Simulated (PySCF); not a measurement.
An unknown shows these calculated signals:

1H NMR (400 MHz, computed): δ 7.15 (m, 1H), 4.49 (m, 1H), 2.73 (m, 1H), 2.19 (m, 1H), 2.11 (m, 1H), 1.98 (d, 1H), 1.70 (m, 1H), 1.16 (m, 1H), 0.77 (m, 1H).

13C{1H} NMR (computed): δ 159.0 (CH), 125.1 (C), 118.6 (C), 105.0 (CH), 88.3 (C), 26.5 (CH2), 17.7 (CH2), 11.6 (CH2).

[PySCF 2.14.0 with density-fitted response routines: GFN2-xTB geometry; PBE0/pcSseg-1 with gauge-including orbitals; single conformer; non-relativistic Hamiltonian; gas phase]

References, each an isolated molecule treated in the same way: 1H (σref 31.72) and 13C (σref 186.93) against TMS.

Question: Which of these does the molecule contain: a non-aromatic C=C double bond, a tert-butyl group, a nitrile, a ketone, an N-methyl group, a C≡C triple bond?

Answer: 
- A non-aromatic C=C double bond: yes.
- A tert-butyl group: no.
- A nitrile: yes (δC 125.1).
- A ketone: no.
- An N-methyl group: no.
- A C≡C triple bond: yes (δC 105.0, 88.3; δH 1.98 (d)).

The data belong to `C#C[Si@@H]1CCC=C(C#N)C1`, C₈H₉NSi; they needn't prove each group on their own.

Carbon signals by region: 4 in the sp2 and nitrile region (100–160 ppm), 1 at 50–100 ppm, 3 below 50 ppm.

Shifts are as computed. Against solution values, carbons near 30 ppm lie about +3 ppm off and those near 130 ppm about +5 ppm. Of 1309 compounds with measured shifts, 239 miss one by over three times the rms of a fit or turn the order of signals round; such compounds aren't used in these exercises. No couplings were computed; multiplicities are counted from neighbouring protons, with m where these are inequivalent, close in shift, in a saturated or five-membered ring or joined by F or P, and br s for small geminal =CH2 splittings.

Timing: the PBE0/pcSseg-1 NMR shielding run behind this (19 atoms in its input) needed 1.7 min of wall time on one thread of Arm Neoverse N1, with a peak memory of 1 GiB. The host was shared with other jobs, which can slow a run.
